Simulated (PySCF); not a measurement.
Intended: CH3, charge +1, singlet, at a GFN2-xTB geometry (a state made from the parent by changing its charge), BLYP/6-31+G*, TDA (PySCF).

PySCF was given this input:
```python
from pyscf import gto, scf, dft, tdscf

mol = gto.M(
    atom='''
C     0.000000    0.000000    0.000000
H    -0.029199    1.102235   -0.007533
H     0.969176   -0.525803    0.007720
H    -0.939977   -0.576432   -0.000187
''',
    basis='6-31+g*',
    charge=1,
    spin=0,
    verbose=4,
)

mf = dft.RKS(mol)
mf.xc = 'blyp'
mf.max_cycle = 2
mf.kernel()
td = mf.TDA()
td.nstates = 5
td.kernel()
td.analyze()
```

It wrote (shortened):

```
eigh level_shift = 0
eigh max_cycle = 100

WARN: Ground state SCF is not converged

Excitation energies (eV)
[ 5.66692468  5.66693601 14.80174943 14.80175197 15.01508985]

** Singlet excitation energies and oscillator strengths **
Excited State   1:      5.66692 eV    218.79 nm  f=0.0000
       3 -> 5        -0.64811
       4 -> 5         0.28267
Excited State   2:      5.66694 eV    218.79 nm  f=0.0000
       3 -> 5         0.28267
       4 -> 5         0.64811
Excited State   3:     14.80175 eV     83.76 nm  f=0.1489
       4 -> 6         0.69055
Excited State   4:     14.80175 eV     83.76 nm  f=0.1489
       3 -> 6        -0.69055
Excited State   5:     15.01509 eV     82.57 nm  f=0.3877
       2 -> 5        -0.70314

** Transition electric dipole moments (AU) **
state          X           Y           Z        Dip. S.      Osc.
  1         0.0000      0.0000      0.0000      0.0000      0.0000
  2         0.0000     -0.0000     -0.0000      0.0000      0.0000
  3        -0.5721      0.2884     -0.0044      0.4105      0.1489
  4         0.2885      0.5721     -0.0026      0.4105      0.1489
  5         0.0044     -0.0069     -1.0266      1.0540      0.3877

** Transition velocity dipole moments (imaginary part, AU) **
state          X           Y           Z        Dip. S.      Osc.
  1        -0.0000      0.0000      0.0000      0.0000      0.0000
  2         0.0000     -0.0000     -0.0000      0.0000      0.0000
  3        -0.2874      0.1449     -0.0022      0.1036      0.1270
  4         0.1449      0.2874     -0.0013      0.1036      0.1270
  5         0.0016     -0.0025     -0.3743      0.1401      0.1693

** Transition magnetic dipole moments (imaginary part, AU) **
state          X           Y           Z
  1         1.3424      0.0909      0.0052
  2        -0.0909      1.3424     -0.0094
  3        -0.0000     -0.0000     -0.0000
  4        -0.0000     -0.0000      0.0000
  5         0.0000     -0.0000     -0.0000
```

Question: Find the mistake and give the fix.

Answer: The response ran on an unconverged SCF. The run doesn't converge: `WARN: Ground state SCF is not converged`. Mend: converge the SCF first.
```diff
 mf.xc = 'blyp'
-mf.max_cycle = 2
 mf.kernel()
```
The mended run converges to -39.45247 Eh.
